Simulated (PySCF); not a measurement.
C6H3NS (charge -1 and doublet state).
SMILES with atom numbers: `[H]/[N:8]=[CH:7]\[C:6]#[C:5][C:3]([C:2]#[CH:1])[S-:4]` (hydrogens: H9 on C1; H10 on C7; H11 on N8)

Geometry (GFN2-xTB, Å), atoms numbered from 1 in this order:
```
atom  x, y, z in Å
C1    -3.0924    1.0523    0.5477
C2    -2.2612    0.1780    0.5287
C3    -1.3529   -0.8875    0.5148
S4    -1.9509   -2.4867    0.6720
C5    -0.0166   -0.6227    0.3768
C6     1.1984   -0.4889    0.2580
C7     2.5431   -0.1980    0.1173
N8     3.1012    0.9623   -0.0091
H9    -3.8047    1.8229    0.5629
H10    3.2294   -1.0475    0.1112
H11    2.4121    1.7184    0.0034
```

The hyperfine couplings belong to this conformer and change with its torsions.

Computed with UKS B3LYP, pcH-1 on C H N S, non-relativistic, mean-field spin-orbit, GIAO (PySCF 2.14.0). Whether the extra electron is bound in the gas phase wasn't checked; a finite basis holds it in any case. Couplings are sensitive to structure, and on GFN2-xTB geometries they can be far from those on DFT ones, by a factor of two or more for some ions and for spin on atoms past the first row.

Q: How many α and β electrons are there, and what is ⟨S²⟩ of the pure spin state?

A: Nα = 32, Nβ = 31 (63 in all), and S(S+1) = 0.75 for S = 1/2.

Mulliken spin populations, one withheld:

```tsv
atom	bound to	population
C1	C2, H9	+0.1552
C2	C1, C3	-0.0728
C3	C2, S4, C5	+0.2035
S4	C3	?
C5	C3, C6	-0.0583
C6	C5, C7	+0.1867
C7	C6, N8, H10	-0.0419
N8	C7, H11	+0.2028
H9	C1	-0.0070
H10	C7	+0.0004
H11	N8	-0.0073
```

Q: Complete the table.

A: 1 − (0.5613) gives +0.439, since all populations sum to 2S.

Q: How is the spin shared among the elements?

A: Sulfur +0.44, carbon +0.37, nitrogen +0.20, hydrogen -0.01. The positive populations sum to 1.19, the negative ones to -0.19.

Q: The run gives ⟨S²⟩ = 0.7634. What does that say of the overlap of α and β orbitals, and of the weight of higher spin?

A: For a single determinant ⟨S²⟩ = S(S+1) + Nβ − Σ|⟨iα|jβ⟩|², so the squared overlaps of occupied orbitals sum to 31 − 0.0134 = 30.9866. If the quartet state (S + 1) were the only admixture, its weight would be 0.0134/(2S + 2) = 0.45 %.

Q: What Fermi-contact NMR shifts do the couplings of C1, C2, C3, C5, C6, C7, N8 imply at 250 K (Curie law, g = gₑ)?

A: δ = a_FC·h·gₑ μB S(S+1)/(3 g_N μN kT), with k/h = 20836.6 MHz/K:

```csv
nuclei,isotope,a_FC (MHz),g_N,contact shift (ppm)
C1,13C,11.35,1.4048,+1426
C2,13C,-23.38,1.4048,-2937
C3,13C,17.86,1.4048,+2243
C5,13C,-23.85,1.4048,-2995
C6,13C,13.17,1.4048,+1654
C7,13C,-14.22,1.4048,-1786
N8,14N,7.24,0.4038,+3166
```

The shifts go as 1/T: at 300 K they are 0.833 times these.

β density exceeds α density at some nuclei, such as C5 (-0.0212), C2 (-0.0208) and C7 (-0.0127), spin density in bohr⁻³. In a single determinant that takes different orbitals for the two spins, that is spin polarisation.

C3, the radical centre as drawn in `[H]/N=C\C#C[C]([S-])C#C`, holds a spin population of +0.20 out of 1.

Timing: the PySCF run behind this (11 atoms in its input) took 61 s (wall time) on one thread of Arm Neoverse V1, with a peak memory of 0.81 GiB. The host was shared with other jobs, which can slow a run.
